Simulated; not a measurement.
Mc, configuration [Rn] 5f14 6d10 7s2 7p3 (a chosen configuration; the ground configuration is not known). Method: scalar-relativistic Kohn-Sham, PBE, spin-polarised, spherical densities, point nucleus; open shells are filled with parallel spins first (spin-orbit coupling, left out, can overturn this in heavy ions); computed with a radial shooting solver on a logarithmic mesh with Libxc functionals.

Local quantities along the radius. ELF = 1/(1 + alpha^2) is the electron localisation function; alpha = (tau - tau_W)/tau_unif compares the Pauli kinetic energy density with that of the uniform gas (summed over spins). tau is taken from the large components.

```
   r/bohr * ELF (the largest magnitude, 1, reaches the edge; | marks zero)
0.0009719 |                                                      *
 0.001349 |                                                      *
 0.001858 |                                                      *
 0.002559 |                                                      *
 0.003524 |                                                     *
 0.004853 |                                                    *
 0.006683 |                                             *
 0.009277 |                           *
  0.01278 |                 *
  0.01759 |                          *
  0.02423 |                                       *
  0.03337 |                                      *
  0.04595 |                      *
  0.06328 |                       *
  0.08784 |                                     *
    0.121 |                         *
   0.1666 |                       *
   0.2294 |                                     *
   0.3159 |                  *
   0.4351 |                            *
    0.604 |                               *
   0.8318 |                       *
    1.145 |                              *
    1.577 |                            *
    2.172 |                         *
    2.992 |                              *
    4.153 |                                *
    5.719 |                *
    7.876 | *
    10.85 *
```

On this mesh the ELF has minima near r = 0.013, 0.054, 0.14, 0.37, 0.83, 2.2 bohr, which separate the shells, and maxima near 0.028 (0.76), 0.088 (0.69), 0.23 (0.70), 0.51 (0.65), 1.3 (0.56), 3.5 (0.61).

Timing: the calculation behind this took 0.56 s of wall time on one thread (processor not recorded).
